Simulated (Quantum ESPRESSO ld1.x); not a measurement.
Results of a calculation; reference values are marked as such.
Problem. All-electron atom: Cm2+ in [Rn] 5f7 7p1 (not the ground configuration). Level of theory: Dirac Kohn-Sham, PBE, spin-unpolarised, spherical densities, point nucleus; open shells are shared between the two j in proportion to 2j + 1 (ld1.x of Quantum ESPRESSO 7.5). Some entries of the table are withheld. Estimate them.

| orbital | occ. | eigenvalue (hartree) | r(max) (bohr) | <r> (bohr) |
|---|---|---|---|---|
| 1s1/2 | 2 | -4728.1580 | 0.0075 | 0.01278 |
| 2s1/2 | 2 | -898.1184 | 0.045 | 0.05281 |
| 2p1/2 | 2 | -866.8329 | 0.033 | 0.04253 |
| 2p3/2 | 4 | -692.4712 | 0.042 | 0.05334 |
| 3s1/2 | 2 | -230.3379 | 0.128 | 0.1378 |
| 3p1/2 | 2 | -216.1895 | 0.119 | 0.1292 |
| 3p3/2 | 4 | -175.5581 | 0.137 | 0.1486 |
| 3d3/2 | 4 | -153.6862 | 0.106 | (1) |
| 3d5/2 | 6 | -145.6584 | 0.110 | (2) |
| 4s1/2 | 2 | -60.6961 | 0.286 | 0.2984 |
| 4p1/2 | 2 | -54.2554 | 0.281 | (3) |
| 4p3/2 | 4 | -43.4348 | 0.317 | (4) |
| 4d3/2 | 4 | -33.3470 | 0.305 | (5) |
| 4d5/2 | 6 | -31.3892 | 0.315 | (6) |
| 4f5/2 | 6 | -18.1076 | 0.264 | 0.3250 |
| 4f7/2 | 8 | -17.5790 | 0.268 | 0.3303 |
| 5s1/2 | 2 | -14.3033 | 0.587 | 0.6136 |
| 5p1/2 | 2 | -11.7267 | 0.602 | 0.6352 |
| 5p3/2 | 4 | -9.0332 | 0.673 | 0.7149 |
| 5d3/2 | 4 | -5.2854 | 0.717 | (7) |
| 5d5/2 | 6 | -4.8837 | 0.741 | (8) |
| 6s1/2 | 2 | -2.6707 | 1.24 | 1.344 |
| 6p1/2 | 2 | -1.9063 | 1.34 | 1.491 |
| 6p3/2 | 4 | -1.4607 | 1.53 | 1.725 |
| 5f5/2 | 3 | -0.8909 | 0.912 | 1.192 |
| 5f7/2 | 4 | -0.8388 | 0.926 | 1.226 |
| 7s1/2 | 0 | -0.6433 | 2.93 | 3.260 |
| 6d3/2 | 0 | -0.6315 | 2.03 | 2.457 |
| 6d5/2 | 0 | -0.5983 | 2.11 | 2.570 |
| 7p1/2 | 0.333333 | (9) | 3.47 | 3.840 |
| 7p3/2 | 0.666667 | (10) | 3.97 | 4.312 |

Solution. 
(1) 3d3/2 <r> (bohr): 0.1278
(2) 3d5/2 <r> (bohr): 0.1334
(3) 4p1/2 <r> (bohr): 0.2961
(4) 4p3/2 <r> (bohr): 0.3337
(5) 4d3/2 <r> (bohr): 0.3287
(6) 4d5/2 <r> (bohr): 0.3397
(7) 5d3/2 <r> (bohr): 0.7897
(8) 5d5/2 <r> (bohr): 0.8173
(9) 7p1/2 eigenvalue (hartree): -0.4826
(10) 7p3/2 eigenvalue (hartree): -0.4221

The calculation behind this took 1.3 s of wall time on one thread (processor not recorded).
